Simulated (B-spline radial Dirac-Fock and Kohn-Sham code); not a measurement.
# How the binding energies of Mn⁵⁺ add up

System: Mn⁵⁺ in the configuration [Ar] 3d2, inside a Watson sphere of charge -5 and radius 3 Å (a model of the Madelung potential; inside it an electron's potential energy is raised by 24.0 eV); nuclear rms radius 3.7057 fm (A = 55).

The run's input, task.json:

```json
{"items": [{
  "Z": 25,
  "q": 5,
  "cfg": [[1, 0, 2], [2, 0, 2], [2, 1, 6], [3, 0, 2], [3, 1, 6], [3, 2, 2]],
  "A": 55,
  "rrms": 3.7057,
  "watson": [-5, 3.0],
  "do": ["binding"]
}]}
```

Launch: `python xray_run.py task.json out`

These are calculated numbers from a B-spline atomic structure program; the model is Dirac-Fock (average of configuration) total-energy differences with a finite nucleus, the Breit interaction including its frequency dependence, and self-energy and vacuum-polarisation corrections. The model has no electron correlation. Energies are counted from the vacuum level.

All terms are in eV, carry their sign (relaxation lowers the binding energy) and add up to the binding energy; ⟨r⟩ is the mean radius of the orbital in the initial state.

```
  subshell  −ε (Koopmans)  relaxation  Gaunt  retardation  self-energy  vacuum polarisation  binding energy  ⟨r⟩ (bohr)
    K (1s)         6663.4      -34.15  -7.31         0.44        -3.43                 0.29          6619.2       0.061
   L1 (2s)          868.0      -11.50  -0.45         0.01        -0.33                 0.03           855.7       0.277
L2 (2p1/2)          748.4      -13.03  -0.84         0.08         0.05                 0.00           734.6       0.244
L3 (2p3/2)          737.8      -12.86  -0.57         0.09         0.02                 0.00           724.5       0.247
   M1 (3s)          162.1       -1.75  -0.05         0.00        -0.05                 0.00           160.3       0.820
M2 (3p1/2)          123.6       -1.72  -0.10         0.01         0.01                 0.00           121.8       0.850
M3 (3p3/2)          122.1       -1.68  -0.06         0.01         0.00                 0.00           120.3       0.856
 M4,5 (3d)          70.49       -1.47   0.01         0.00         0.00                 0.00           69.04       0.905
```

For the deepest level, K (1s), the Breit terms make up -0.104 % of the binding energy, QED -0.047 % and orbital relaxation -0.516 %.

Spin-orbit splittings: 2p 10.17 eV, 3p 1.42 eV.
